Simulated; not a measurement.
Isolated molecules relaxed with PBE0-D4/def2-TZVP; ΔE leaves out vibrations. CCSD(T)/CBS adds triple-zeta CCSD(T) − MP2 to the extrapolated MP2 energy (def2 sets, frozen cores). DFT in def2-TZVPP. B3LYP here is the variant with VWN-RPA as its local correlation; programs differ in this. One conformer a species, not always the lowest. Close contacts that the SMILES don't draw, and that count in the energies: S···Al 2.59 Å in `[CH3][AlH][CH](F)S`.

Consider the isomerisation: `[CH3][AlH][CH](F)S` → `[CH3][AlH][S]CF`.

Is it downhill or uphill in electronic energy at CCSD(T)/CBS, and by how much? (Estimate.)

Computed: Downhill: ΔE = -116.7 kJ/mol.

What do these levels give: PBE-D4, r2SCAN-D4, PBE0-D4, ωB97X-V, PBE0, B3LYP, HF/def2-TZVPP, SCS-MP2/def2-TZVPP, CCSD/def2-TZVPP, HF/def2-QZVPP, SCS-MP2/def2-QZVPP, HF/CBS(def2)? (Best estimate.)

The calculation gave: PBE-D4 -105.6, r2SCAN-D4 -110.5, PBE0-D4 -112.4, ωB97X-V -115.6, PBE0 -114.1, B3LYP -118.1, HF/def2-TZVPP -138.3, SCS-MP2/def2-TZVPP -120.1, CCSD/def2-TZVPP -119.1, HF/def2-QZVPP -137.9, SCS-MP2/def2-QZVPP -120.9, HF/CBS(def2) -137.9 kJ/mol.

Largest T1 diagnostic among the species: 0.012.

In def2-TZVPP, CCSD(T) changes the Hartree–Fock value by +22.5 kJ/mol (the triples alone add +3.4 kJ/mol) and MP2 changes it by +19.5 kJ/mol. From PBE to PBE0 (25 % exact exchange), in def2-TZVPP and without D4, ΔE moves by −6.5 kJ/mol. The D4 term adds +3.2 kJ/mol with B3LYP and +1.7 kJ/mol with PBE0; it sums over pairs of atoms, weighted by their polarisabilities, and B3LYP, whose exchange is more repulsive, gets the larger term.

Wall times of runs on species here (11 atoms): PBE-D4/def2-TZVPP single point (2 runs), 2.5 to 2.8 s each; PBE0-D4/def2-TZVPP single point (2 runs), 3 to 3.5 s each; wB97X-V/def2-TZVPP single point (2 runs), 8 to 9 s each; MP2/def2-QZVPP single point (2 runs), 21 to 25 s each; CCSD(T)/def2-TZVPP single point (2 runs), 2.3 to 2.8 min each; PBE0-D4/def2-TZVP vibrational analysis, 2.7 min. They ran on 4 threads of Arm Neoverse V1. The hosts were shared with other jobs. The program was a development build.
